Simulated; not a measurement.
The numbers below are computed, except where a source is named.
All-electron atom: In in [Kr] 4d9 5s2 5p1 5d1 (not the ground configuration).

Level of theory: scalar-relativistic Kohn-Sham, PBEsol, spin-polarised, spherical densities, finite nucleus; open shells are filled with parallel spins first (spin-orbit coupling, left out, can overturn this in heavy ions); Fermi nuclear charge, rms radius 4.6156 fm (a radial shooting solver on a logarithmic mesh with Libxc functionals).

Energy parts (eV):
part                       energy
total                 -159948.068
kinetic                166696.581
electron-nucleus      -386331.704
Hartree                 63940.529
exchange-correlation    -4253.473

Orbitals (lengths in bohr, moments of r in powers of bohr; <r^-3> diverges for s and p1/2):
orbital  occ.  eigenvalue (eV)     <r^2>  <r^-3>
1s up       1        -27749.08  0.001195       -
1s down     1        -27749.06  0.001195       -
2s up       1        -4165.083   0.01949       -
2s down     1        -4164.833   0.01949       -
2p up       3        -3740.354   0.01537    4371
2p down     3        -3740.151   0.01537    4371
3s up       1        -799.2578    0.1391       -
3s down     1        -799.1055    0.1391       -
3p up       3        -660.1894    0.1400   800.2
3p down     3        -660.0184    0.1400   800.2
3d up       5        -444.1355    0.1251   109.9
3d down     5        -443.8947    0.1250   109.9
4s up       1        -130.4758    0.8073       -
4s down     1        -129.5893    0.8070       -
4p up       3         -88.7583    0.9574   142.5
4p down     3         -87.8613    0.9571   142.6
4d up       5         -28.4575     1.547   13.11
4d down     4         -27.5504     1.544   13.13
5s up       1         -14.0128     6.375       -
5s down     1         -12.9760     6.359       -
5p up       1          -6.8421     10.39   10.88
5p down     0          -5.7858     10.60   10.84
6s up       0          -1.8993     58.84       -
6p up       0          -0.9551     102.9  0.9259
5d up       1          -0.7372     75.38  0.1482

The highest occupied level is 5d up at -0.737 eV. The configuration is held as typed, so some empty levels lie below it. Summed over all electrons, <r^2> = 122.3 bohr^2, which gives a Langevin (diamagnetic) susceptibility term of -96.8 x 10^-6 cm^3/mol. The spin density at the nucleus is -1.3646 e/bohr^3 (1s -0.1145, 2s -0.4819, 3s 0.0864, 4s -0.3427, 5s -0.5119). The density falls to 0.001 e/bohr^3 at r = 4.58 bohr.

Cost: the run behind this took 0.35 s (wall time) on one thread (processor not recorded).
